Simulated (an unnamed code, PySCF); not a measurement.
This singlet lies 0.24 eV below the relaxed triplet at the level composite: frozen-core CCSD(T) with HF/cc-pVQZ and the correlation energy extrapolated as X^-3 from cc-pVTZ and cc-pVQZ, plus CCSDT(Q) minus CCSD(T) in cc-pVDZ // PBE0-D3(BJ)/def2-TZVP (unnamed code); other levels give the other order.

The numbers are results of PySCF 2.14.0 with PBE0-D3(BJ)/def2-TZVP, not measurements.

```python
import json, numpy as np
from pyscf import gto, dft
from fastk import lowrank_exchange
atoms = """
Al    -0.672146     0.129168     0.118875
Ge     1.602992    -0.597148     0.913558
H     -1.698135    -0.925085    -0.503859
H     -1.087284     1.671745     0.121594
H      1.854572    -0.278679    -0.650169
"""
def scf(charge, spin, dm0=None):
    mol = gto.M(atom=atoms, basis='def2-tzvp', ecp={}, charge=charge, spin=spin, verbose=4, max_memory=1680)
    mf = dft.KS(mol, xc='pbe0').density_fit(auxbasis="def2-universal-jkfit")
    mf.disp = 'd3bj'
    mf.grids.level = 3
    mf.conv_tol = 1e-8
    mf.max_cycle = 60
    mf.kernel(dm0)
    if not mf.converged:
        mf = mf.newton().run(mf.mo_coeff, mf.mo_occ).undo_soscf()
    return mf
mf = scf(0, 0)
lowrank_exchange(mf)  # same exchange matrices as the stock routine, built faster for response steps
e, occ = np.ravel(mf.mo_energy), np.ravel(mf.mo_occ)
ev = 27.211386245988
occupied, empty = np.sort(e[occ > 0]) * ev, np.sort(e[occ == 0]) * ev
print("highest occupied levels (eV):", np.round(occupied[-6:], 3))
print("lowest empty levels (eV):", np.round(empty[:6], 3))
res = dict(converged=bool(mf.converged), energy=mf.e_tot, dispersion=float(mf.get_dispersion()) if mf.do_disp() else 0.0, nlc=bool(mf.do_nlc()), nao=mf.mol.nao, cycles=mf.cycles,
           occupied=occupied[-8:].tolist(), empty=empty[:8].tolist(), dipole=mf.dip_moment().tolist(), s2=float(mf.spin_square()[0]),
           mulliken=mf.mulliken_pop(verbose=3)[1].tolist(), meta_lowdin=mf.mulliken_meta(verbose=3)[1].tolist())
mf.grids = dft.gen_grid.Grids(mf.mol).set(level=1).build()  # coarser grid for the response steps
res["stable_to_uks"] = bool(mf.stability(internal=False, external=True, return_status=True)[3])
json.dump(res, open("result.json", "w"))
```

Output (fastk is a local helper that only speeds up exchange builds; the second block of atomic charges is the meta-Löwdin one):

```
nuclear repulsion = 119.003200754106
number of shells = 41
number of NR pGTOs = 187
number of NR cGTOs = 103
basis = def2-tzvp
ecp = {}

******** <class 'pyscf.df.df_jk.DFRKS'> ********
method = DFRKS
initial guess = minao
damping factor = 0
level_shift factor = 0
DIIS = <class 'pyscf.scf.diis.CDIIS'>
diis_start_cycle = 1
diis_space = 8
diis_damp = 0
SCF conv_tol = 1e-08
SCF conv_tol_grad = None
SCF max_cycles = 60
direct_scf = False
XC library pyscf.dft.libxc version 7.1.2
    S. Lehtola, C. Steigemann, M. J. T. Oliveira, and M. A. L. Marques,  SoftwareX 7, 1–5 (2018)
XC functionals = pbe0
    C. Adamo and V. Barone,  J. Chem. Phys. 110, 6158 (1999)
    M. Ernzerhof and G. E. Scuseria,  J. Chem. Phys. 110, 5029 (1999)
radial grids:
    Treutler-Ahlrichs [JCP 102, 346 (1995); DOI:10.1063/1.469408] (M4) radial grids

becke partition: Becke, JCP 88, 2547 (1988); DOI:10.1063/1.454033
grids dens level: 3
symmetrized grids: False
small_rho_cutoff = 0
Initial guess from minao.
tot grids = 69248
******** <class 'pyscf.df.df.DF'> ********
auxbasis = def2-universal-jkfit
Calc dispersion correction with DFTD3.
Parameters: xc=pbe0, version=d3bj, atm=False
init E= -2319.97876838551
  HOMO = -0.208778101558618  LUMO = -0.138156331742918  gap/eV = 1.92172
cycle= 1 E= -2320.76814686207  delta_E= -0.789  |g|= 0.581  |ddm|= 1.75
  HOMO = -0.245567749720703  LUMO = -0.146781167708472  gap/eV = 2.68812
cycle= 2 E= -2320.76291308181  delta_E= 0.00523  |g|= 0.657  |ddm|= 0.601
  HOMO = -0.226791772385116  LUMO = -0.119458191318184  gap/eV = 2.92070
cycle= 3 E= -2320.79704700159  delta_E= -0.0341  |g|= 0.0239  |ddm|= 0.322
  HOMO = -0.228284774769794  LUMO = -0.120598650601325  gap/eV = 2.93029
cycle= 4 E= -2320.79714479449  delta_E= -9.78e-05  |g|= 0.00804  |ddm|= 0.0304
  HOMO = -0.229039109765502  LUMO = -0.120810896078568  gap/eV = 2.94504
cycle= 5 E= -2320.79715786505  delta_E= -1.31e-05  |g|= 0.00112  |ddm|= 0.00823
  HOMO = -0.228928282027224  LUMO = -0.120758945681684  gap/eV = 2.94344
cycle= 6 E= -2320.79715836767  delta_E= -5.03e-07  |g|= 0.000369  |ddm|= 0.00251
  HOMO = -0.228884778308661  LUMO = -0.120693166840228  gap/eV = 2.94404
cycle= 7 E= -2320.79715843371  delta_E= -6.6e-08  |g|= 5.61e-05  |ddm|= 0.000627
  HOMO = -0.228891969354512  LUMO = -0.120705484874122  gap/eV = 2.94390
cycle= 8 E= -2320.79715843529  delta_E= -1.58e-09  |g|= 1.03e-05  |ddm|= 0.000127
  HOMO = -0.228890831014079  LUMO = -0.120703023272966  gap/eV = 2.94394
Extra cycle  E= -2320.79715843531  delta_E= -2.14e-11  |g|= 1.11e-05  |ddm|= 2.83e-05
converged SCF energy = -2320.79715843531
highest occupied levels (eV): [-33.42  -14.366 -10.985  -8.498  -8.085  -6.228]
lowest empty levels (eV): [-3.284 -1.452  0.517  0.843  1.47   2.203]
Calc dispersion correction with DFTD3.
Parameters: xc=pbe0, version=d3bj, atm=False
Dipole moment(X, Y, Z, Debye):  0.21854, -0.15785,  0.44046
 ** Mulliken atomic charges  **
charge of    0Al =      0.31969
charge of    1Ge =     -0.10853
charge of    2H =     -0.10389
charge of    3H =     -0.10390
charge of    4H =     -0.00337
 ** Mulliken atomic charges  **
charge of    0Al =      0.28500
charge of    1Ge =      0.02126
charge of    2H =     -0.12597
charge of    3H =     -0.12598
charge of    4H =     -0.05431
tot grids = 21184
rhf_real2complex: lowest eigs of H = [0.04382513 0.10929154 0.12378425]
<class 'pyscf.df.df_jk.DFRKS'> wavefunction is stable in the real -> complex stability analysis
rhf_external: lowest eigs of H = [0.00300155 0.06558458 0.09488621]
<class 'pyscf.df.df_jk.DFRKS'> wavefunction is stable in the RHF/RKS -> UHF/UKS stability analysis
```

Cost: roughly 11 core-seconds.
